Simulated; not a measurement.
All-electron atom: Si+ in [Ne] 3s(up 1, down 0) 3p2 (not the ground configuration).

Calculated with a radial shooting solver on a logarithmic mesh with Libxc functionals: scalar-relativistic Kohn-Sham, PBEsol, spin-polarised, spherical densities, point nucleus; open shells are filled with parallel spins first.

Energy parts (eV):
total: -7859.706
kinetic: 7878.508
electron-nucleus: -18653.112
Hartree: 3457.212
exchange-correlation: -542.314

Orbitals (lengths in bohr, moments of r in powers of bohr):
orbital  occ.  eigenvalue (eV)    <r^2>
1s up       1        -1793.134  0.01672
1s down     1        -1792.771  0.01672
2s up       1        -149.8320   0.3868
2s down     1        -149.3708   0.3854
2p up       3        -106.1669   0.3656
2p down     3        -105.6204   0.3629
3s up       1         -20.8186    4.694
3p up       2         -13.2215    6.495

The highest occupied level is 3p up at -13.221 eV. Spin moment in Bohr magnetons: 3. The density falls to 0.001 e/bohr^3 at r = 3.99 bohr. Summed over all electrons, <r^2> = 20.67 bohr^2, which gives a Langevin (diamagnetic) susceptibility term of -16.4 x 10^-6 cm^3/mol.

The calculation behind this needed 0.12 s on one thread (processor not recorded).
